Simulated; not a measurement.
Input (B3LYP/def2-TZVPD):

Input:
```yaml
crystal:
  periodic: [false, false, false]
  atoms:
    - {symbol: N, position_ang: [-0.00000000, -0.00000000, -2.37005482]}
    - {symbol: N, position_ang: [-0.00000000, -0.00000000, -1.28238829]}
    - {symbol: H, position_ang: [0.00000000, 0.00000000, 0.00000000]}
    - {symbol: N, position_ang: [0.00000000, 0.00000000, 1.28238829]}
    - {symbol: N, position_ang: [0.00000000, 0.00000000, 2.37005482]}
basis:
  gaussian:
    orbitals: def2-TZVPD
hamiltonian:
  xc: {name: B3LYP}
magnetization: {spin_polarized: true, initial_magnetization: 1}
```

Output:

```
Functional definition: B3LYP
integrals: 0.05 GiB planned
767 factors; their error is unknown
mean field: 0.63 GiB planned
mean field evaluation 1: about -5971.7586 eV, gradient 3.1e1 eV
mean field evaluation 2: about -5971.9321 eV, gradient 3.0e1 eV
mean field evaluation 4: about -5975.3941 eV, gradient 1.7e0 eV
mean field evaluation 8: about -5975.4073 eV, gradient 6.1e-2 eV
mean field evaluation 16: about -5975.4252 eV, gradient 7.0e-4 eV
mean field evaluation 32: about -5975.4252 eV, gradient 3.0e-5 eV
mean field -5975.42524701 eV, -219.5928275391 hartree, gradient 3.0e-5 eV, S^2 0.752678; 2 other end points of the search recorded, 0 dependent functions left out
reference -5975.42544477 eV, -219.5928348063 hartree; 15, 14 occupied and 142, 143 virtual orbitals, 767 factors
Total energy: -5975.42544477 eV, -219.5928348063 hartree
```

This state (charge 0, doublet) is run at the relaxed geometry of the species with charge 1 and multiplicity 1.
